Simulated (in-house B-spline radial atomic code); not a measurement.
Configurations of the fermium ion Fm⁶⁺, with energies counted from [Rn] 5f8. Method: Dirac-Hartree-Fock, average of configuration, Fermi nucleus of rms radius 5.88517 fm. Calculated with an all-electron radial atomic-structure program (B-spline basis). Energies include first-order Breit, QED and recoil terms.

Occupations are held fixed; configurations that lie above the ionisation limit could autoionise.

```
                 configuration  E - E(ref) (eV)  highest orbital  its <r> (bohr)
                  [Rn] 5f7 7p1           45.911            7p3/2           2.959
[Xe] 4f14 5d10 5f8 6s2 6p5 8s1           72.362            8s1/2           4.159
                  [Rn] 5f7 7g1           81.409            7g7/2           8.477
                  [Rn] 5f7 8g1           84.731            8g7/2           11.57
[Xe] 4f14 5d10 5f8 6s2 6p5 6g1           88.178            6g7/2           5.866
[Xe] 4f14 5d10 5f8 6s2 6p5 9d1           90.747            9d5/2            8.31
[Xe] 4f14 5d9 5f8 6s2 6p6 10g1           234.01           10g7/2           19.04
```

(1) Order these further configurations by energy, lowest first.
A. [Xe] 4f14 5d9 5f8 6s2 6p6 9p1
B. [Xe] 4f14 5d9 5f8 6s2 6p6 7p1
C. [Xe] 4f14 5d9 5f8 6s2 6p6 9s1
D. [Xe] 4f14 5d10 5f8 6s2 6p5 7d1
E. [Xe] 4f14 5d10 5f8 6s2 6p5 10g1

(2) How far above the reference does [Xe] 4f14 5d10 5f8 6s2 6p5 8d1 lie?

(3) How far above the reference does [Xe] 4f14 5d10 5f8 6s2 6p5 8g1 lie?

(4) How far above the reference does [Xe] 4f14 5d9 5f8 6s2 6p6 6g1 lie?

Results:

(1) D (70.987 eV), E (100.45 eV), B (191.16 eV), C (217.81 eV), A (220.6 eV).

(2) 83.784 eV; its least bound orbital is 8d5/2 with <r> = 5.781 bohr.

(3) 96.536 eV; its least bound orbital is 8g7/2 with <r> = 11.63 bohr.

(4) 221.69 eV; its least bound orbital is 6g7/2 with <r> = 5.817 bohr.

Cost: 16 timed runs behind this took 2.6 to 3.7 s of wall time each (median 3.1 s), on one thread (processor not recorded).
